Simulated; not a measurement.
Born–Oppenheimer molecular dynamics of H$_{3}$O$_{4}$Si (8 atoms, charge -1, multiplicity 1). It goes on from the last frame of an earlier run, with new velocities.

Level of theory: RKS PBE/STO-3G.

```yaml
ensemble: NVT, Langevin thermostat
time_step: 0.5 fs
steps_asked: 400
set_temperature: 400 K
friction: 0.01 /fs
seed: 803885
```

First frame:

```xyz
8
Properties=species:S:1:pos:R:3
O -1.468 0.279 1.101
Si -0.202 0.001 0.162
O 1.400 0.006 0.995
O -0.015 1.179 -1.206
O 0.208 -1.422 -0.851
H 1.144 0.556 1.842
H 0.696 0.637 -1.738
H -0.735 -1.611 -1.256
```

(1) What does the run give?

(2) What happens to the structure?

(3) How do temperature and energy run in time?

Answers

(1) All steps were run.

- steps done: 400
- time covered: 200 fs
- mean temperature over the second half: 252 K
- spread of the potential energy over the second half: 7.9 meV per atom
- mean potential energy of the second half above the start: 19.1 meV per atom

The mean temperature of the second half is 37 % below the set value. A run of 0.2 ps of so small a system gives no equilibrium averages. Limits of this set-up: minimal basis, an anion without diffuse functions, the dipole of an ion depends on the origin.

(2) The same pairs are bonded in the first frame and the last. Pairs count as bonded within 1.25 times the sum of covalent radii (0.12 Å more for H–H). This is one draw of velocities; another would differ in detail.

(3) 
```
time (fs)  T (K)  potential energy less start (eV)
      0.0    350                             0.000
     16.5    217                             0.096
     33.0    112                             0.196
     49.5    238                             0.084
     66.0    129                             0.101
     82.5    227                             0.119
     99.0    129                             0.119
    115.5    147                             0.162
    132.0    223                             0.127
    148.5    244                             0.152
    165.0    364                             0.120
    181.5    249                             0.277
    198.0    262                             0.294
```

Run time: 7.5 min on 1 thread of Arm Neoverse V1, on a shared host, peak memory 0.077 GiB.
